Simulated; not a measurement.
**Energy profile**

The step: SiH₂F₂ ([F][SiH2][F]) + CH₄O ([CH3][OH]) → CH₄F₂OSi ([CH3][O][SiH]([F])[F]) + H₂; bonds formed: Si1–O7, H2–H6; bonds broken: Si1–H2, H6–O7 (atoms numbered as in the saddle structure below).

```
atom    x (Å)    y (Å)    z (Å)
 Si1  -0.4901   0.7027  -1.0085
  H2   1.1739   0.9238  -1.3673
  F3  -0.5884  -0.3614  -2.1929
  F4  -1.8790   0.3481  -0.2508
  H5  -0.7671   2.1178  -1.3150
  H6   1.2668   0.3771  -0.3556
  O7   0.4693   0.1637   0.3955
  C8   0.2490  -0.8811   1.3478
  H9   0.5101  -1.8461   0.9121
 H10   0.8628  -0.6794   2.2244
 H11  -0.8069  -0.8652   1.6105
```

Electronic energies by CCSD(T) at an estimated basis limit (MP2 extrapolated from triple and quadruple zeta, plus CCSD(T) − MP2 in triple zeta), on PBE0-D4/def2-TZVP structures; CH$_{6}$F$_{2}$OSi, singlet; no counterpoise correction. Program: an electronic-structure code. Basis: def2-TZVPP and def2-QZVPP. Cores are frozen in the correlated methods. Extrapolation: Hartree–Fock as exp(−7.88 √X), correlation as X^−2.97.

**Question.** Give the profile in kcal/mol, counted from the separated reactants. (Judge from chemistry; the value comes from the calculation.)

**Answer.** Computed:
```
                                                                                                                                                  point  kcal/mol
separated: SiH$_{2}$F$_{2}$ (linked as [F][SiH2][F]; Si1, H2, F3, F4, H5; singlet) + CH$_{4}$O (linked as [CH3][OH]; H6, O7, C8, H9, H10, H11; singlet)      0.00
                                                                                                                                        start structure     -4.16
                                                                                                                                                 saddle     27.12
                                                                                                                                          end structure    -26.28
            separated: CH$_{4}$F$_{2}$OSi (linked as [CH3][O][SiH]([F])[F]; Si1, F3, F4, H5, O7, C8, H9, H10, H11; singlet) + H$_{2}$ (H2, H6; singlet)    -25.59
```

T1 diagnostic: at most 0.012.

For scale, one of the runs: CCSD(T)/def2-TZVPP, 250 basis functions, launched by `dft run in.yaml --threads 8 --pin off --events-out ev --progress --plain --max-ram 19148MiB`. The run took 29 s on 8 CPU threads of an Intel Xeon 6975P-C (shared host), with 6 GiB of host memory at its peak.
